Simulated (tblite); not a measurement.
C5H11BO2S.
Atom-mapped SMILES: `[CH3:1][O:2][B:3]([CH2:4][C:5]([CH3:6])=[S:7])[O:8][CH3:9]` (hydrogens: H10, H11, H12 on C1; H13, H14 on C4; H15, H16, H17 on C6; H18, H19, H20 on C9)

Structure used (GFN2-xTB), in Å, numbered top down from 1:
```
atom  x, y, z in Å
C1    -1.5677    1.8189   -1.1871
O2    -1.5647    0.6581   -0.3843
B3    -0.5036    0.1813    0.2927
C4     0.9726    0.8707    0.3147
C5     1.7697    0.2222   -0.7509
C6     2.4377   -1.0601   -0.3954
S7     1.8741    0.8423   -2.2561
O8    -0.6191   -0.9669    0.9923
C9    -1.8232   -1.7074    1.0362
H10   -2.5248    1.8465   -1.7079
H11   -1.4675    2.7141   -0.5680
H12   -0.7550    1.7940   -1.9150
H13    0.8950    1.9423    0.1374
H14    1.4248    0.6879    1.2885
H15    1.7488   -1.6893    0.1672
H16    2.7845   -1.5805   -1.2846
H17    3.2976   -0.8550    0.2446
H18   -2.0265   -2.1562    0.0616
H19   -1.6962   -2.4886    1.7855
H20   -2.6617   -1.0637    1.3060
```

Calculated harmonic vibrations of the isolated species, GFN2-xTB (tblite), most abundant isotopes, no scaling. Errors from tens to a few hundred cm⁻¹ against measured bands are possible. One conformer, not necessarily the lowest. The optimisation stopped once no atom felt more than 0.01 eV/Å.

Lowest wavenumbers of the output (negative numbers stand for imaginary wavenumbers):
```
mode    cm-1
  1     -27.5
  2      35.9
  3      67.3
  4      87.2
  5      98.9
  6     140.8
  7     157.6
  8     174.1
  9     197.4
 10     203.9
 11     337.0
 12     357.4
 13     390.0
 14     432.6
 15     504.5
```

**Question.** Is this structure a minimum?

**Answer.** Not by this Hessian. 1 mode is imaginary beyond 20i (28i cm⁻¹), so at this level the point lies at or near a first-order saddle. The curvature is small, so loose convergence or finite differences may be the whole cause.

**Question.** Which atoms move in the imaginary mode?

**Answer.** 28i: H18 (methyl hydrogen) 36 %, H20 (methyl hydrogen) 32 %, H19 (methyl hydrogen) 31 %. These are shares of the mass-weighted motion.

**Question.** What is the remedy?

**Answer.** Step along that mode in both directions, optimise again with tighter thresholds and repeat the frequencies. The zero-point energy of this point (99.0 kcal/mol) counts the 53 real modes alone, and thermal corrections from it aren't those of a minimum.

The GFN2-xTB harmonic vibrations run behind this (20 atoms in its input) took 1.4 s of wall time on one thread of Arm Neoverse N1, with a peak memory of 0.18 GiB. The host was shared with other jobs, which can slow a run.
